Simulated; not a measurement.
Cr IX, 16 electrons, occupied as [Ne] 3s2 3p4. Calculated with a radial shooting solver on a logarithmic mesh with Libxc functionals: non-relativistic Kohn-Sham, TPSS, spin-unpolarised, spherical densities, point nucleus; meta-GGA in the generalised Kohn-Sham scheme.

Normalised radial functions P(r) = r R(r), r in bohr:

r	1s	2s	3s
0.002346	0.5114	0.1528	0.0635
0.002958	0.6355	0.1898	0.0789
0.003701	0.7810	0.2332	0.0970
0.004668	0.9624	0.2872	0.1194
0.005839	1.1706	0.3491	0.1451
0.007364	1.4233	0.4239	0.1762
0.009213	1.7035	0.5062	0.2104
0.01162	2.0281	0.6005	0.2494
0.01454	2.3662	0.6966	0.2892
0.01833	2.7254	0.7945	0.3294
0.02293	3.0551	0.8765	0.3627
0.02869	3.3324	0.9304	0.3838
0.03618	3.5173	0.9341	0.3828
0.04527	3.5485	0.8607	0.3486
0.05709	3.3854	0.6763	0.2662
0.07142	3.0236	0.3729	0.1327
0.09007	2.4645	-0.0738	-0.0609
0.1127	1.8218	-0.6033	-0.2843
0.1421	1.1640	-1.1782	-0.5112
0.1778	0.6426	-1.6475	-0.6610
0.2242	0.2822	-1.9166	-0.6640
0.2805	0.0994	-1.8879	-0.4621
0.3538	0.0244	-1.5701	-0.0388
0.4426	0.0042	-1.0962	0.4904
0.5582	0.0004	-0.6097	0.9907
0.6983	0.0000	-0.2709	1.2440
0.8806	0.0000	-0.0867	1.1687
1.102	0.0000	-0.0199	0.8478
1.389	0.0000	-0.0027	0.4523
1.738	0.0000	-0.0002	0.1796
2.192	0.0000	0.0000	0.0462
2.743	0.0000	0.0000	0.0077

1s: eigenvalue -6030.3 eV, 0 radial nodes, <r> = 0.0641 bohr, 90 % of the charge inside 0.114 bohr. 2s: eigenvalue -842.23 eV, 1 radial node at r = 0.0870 bohr, <r> = 0.295 bohr, 90 % of the charge inside 0.456 bohr. 3s: eigenvalue -229.17 eV, 2 radial nodes at r = 0.0842, 0.360 bohr, <r> = 0.821 bohr, 90 % of the charge inside 1.20 bohr.

Time and hardware: the calculation behind this took 0.04 s of wall time on one thread (processor not recorded).
